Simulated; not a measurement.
Program: an electronic-structure code. Geometries: PBE0-D4/def2-TZVP. ΔE: electronic, gas phase. CBS: MP2 limit from def2 TZ/QZ plus the TZ coupled-cluster correction, frozen cores. This one scheme is used for every species. DFT in def2-TZVPP. Each species was taken in one conformer, which may not be the lowest.

Consider the formal exchange of groups at the Si–Si bond: `FC1(F)C[SiH]1[SiH3]` + `[SiH3]OBCl` → `[SiH3][SiH2]OBCl` + `FC1(F)C[SiH2]1`.

```
        level  ΔE (kcal/mol)
    r2SCAN-D4            4.8
HF/def2-TZVPP            4.3
HF/def2-QZVPP            4.3
MP2/CBS(def2)            5.6
```

(1) What does CCSD(T)/CBS give? (An estimate is asked.)

Largest T1 diagnostic among the species: 0.014.

Results:

(1) The program gave: +4.9 kcal/mol. The listed levels differ from it by -0.1, -0.6, -0.6, 0.7 kcal/mol.

CCSD(T)/CBS has its own doubt, a few kJ/mol and more with outer-core shells, so smaller differences from it don't rank the levels.

Wall times of runs on species here: PBE0-D4/def2-TZVP vibrational analysis (2 runs), 3.2 min each. They ran on 2 threads of Arm Neoverse V2 (where recorded). Some shared hosts; development build.
